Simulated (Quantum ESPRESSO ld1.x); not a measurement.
Results of a calculation; reference values are marked as such.
Cf77+, configuration [Ar] 3d3. Level of theory: scalar-relativistic Kohn-Sham, revPBE, spin-unpolarised, spherical densities, point nucleus (ld1.x of Quantum ESPRESSO 7.5).

Normalised radial functions P(r) = r R(r), r in bohr:

```
   r/bohr * 2s, o 2p, + 3p (the largest magnitude, 4.38, reaches the edge; | marks zero, & curves that meet)
 0.001086                             &        *
 0.001496                             +o         *
  0.00206                             |&           *
 0.002837                             |+o           *
 0.003907                             |+ o           *
 0.005381                             | + o           *
 0.007469                             |   +  o      *
  0.01029                             |     +  *o
  0.01417                             |*      +     o
  0.01951                    *        |         +         o
  0.02686         *                   |           +            o
    0.037  *                          |         +                o
  0.05095  *                          |   +                    o
  0.07072          *            +     |                 o
   0.0974             +      *        |        o
   0.1341           +              *  |  o
   0.1847                 +           *o
   0.2544                         +   &
   0.3503                            +&
```

2s: eigenvalue -32405 eV, 1 radial node at r = 0.0149 bohr, <r> = 0.0516 bohr, 90 % of the charge inside 0.0808 bohr. 2p: eigenvalue -27449 eV, 0 radial nodes, <r> = 0.0490 bohr, 90 % of the charge inside 0.0801 bohr. 3p: eigenvalue -11027.1 eV, 1 radial node at r = 0.0587 bohr, <r> = 0.132 bohr, 90 % of the charge inside 0.197 bohr.

Time and hardware: the calculation behind this took 0.87 s (wall time) on one thread of Intel Xeon at 2.6 GHz. The host was shared with other jobs.
